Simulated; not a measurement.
Problem. Hs+, 107 electrons, occupied as [Rn] 5f14 6d6 7s1 (not the ground configuration). Calculated with a radial shooting solver on a logarithmic mesh with Libxc functionals: scalar-relativistic Kohn-Sham, LDA (Slater exchange, Perdew-Wang correlation), spin-polarised, spherical densities, point nucleus; open shells are filled with parallel spins first (spin-orbit coupling, left out, can overturn this in heavy ions). Some entries of the table are withheld. Estimate them.

orbital,occ.,eigenvalue (hartree),<r> (bohr)
1s up,1,-6432.616,0.01045
1s down,1,-6432.615,0.01045
2s up,1,-1286.685,0.04389
2s down,1,-1286.681,0.04389
2p up,3,-985.8154,0.04360
2p down,3,-985.8117,0.04360
3s up,1,-341.1394,0.1143
3s down,1,-341.1374,0.1143
3p up,3,-260.5739,0.1232
3p down,3,-260.5719,0.1232
3d up,5,-208.9538,0.1133
3d down,5,-208.9509,0.1133
4s up,1,-95.38750,0.2443
4s down,1,-95.38392,0.2443
4p up,3,-69.33790,0.2722
4p down,3,-69.33437,0.2722
4d up,5,-49.68838,0.2810
4d down,5,-49.68438,0.2810
4f up,7,-30.86816,0.2680
4f down,7,-30.86439,0.2680
5s up,1,-23.90685,0.4857
5s down,1,-23.89933,0.4857
5p up,3,-15.33013,0.5601
5p down,3,-15.32282,0.5600
5d up,5,-8.30965,0.6371
5d down,5,-8.30123,0.6368
6s up,1,-4.20588,1.023
6s down,1,-4.17116,1.019
6p up,3,(1),(2)
6p down,3,(3),(4)
5f up,7,-1.88340,0.8042
5f down,7,-1.86513,0.7997
7s up,1,-0.59728,2.592
6d up,5,-0.52148,(5)
7s down,0,-0.51335,2.679
6d down,1,-0.43218,(6)

Solution. 
(1) 6p up eigenvalue (hartree): -2.06696
(2) 6p up <r> (bohr): 1.298
(3) 6p down eigenvalue (hartree): -2.00379
(4) 6p down <r> (bohr): 1.287
(5) 6d up <r> (bohr): 1.986
(6) 6d down <r> (bohr): 2.014

Cost: the calculation behind this needed 0.43 s (wall time) on one thread (processor not recorded).
